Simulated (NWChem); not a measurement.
|  | SMILES | formula | geometry optimised at |
|---|---|---|---|
| A | C1C[Si@@H](Cl)O1 | C2H5ClOSi | B3LYP/6-31G* (spherical d) |
| B | C=C(Cl)[SiH2]O | C2H5ClOSi | B3LYP/6-31G* (spherical d) |
| C | CC1(F)CC1 | C4H7F | B3LYP/6-31G* (spherical d) |
| D | C(CC#N)O | C3H5NO | B3LYP/6-31G* (spherical d) |

Q: Rank by dipole moment, lowest first, as NWChem gives it at PBE/def2-TZVP. Flexible species stand in one conformer each, which need not be the lowest.

A: B (0.57 D), C (1.65 D), A (2.34 D), D (3.56 D)
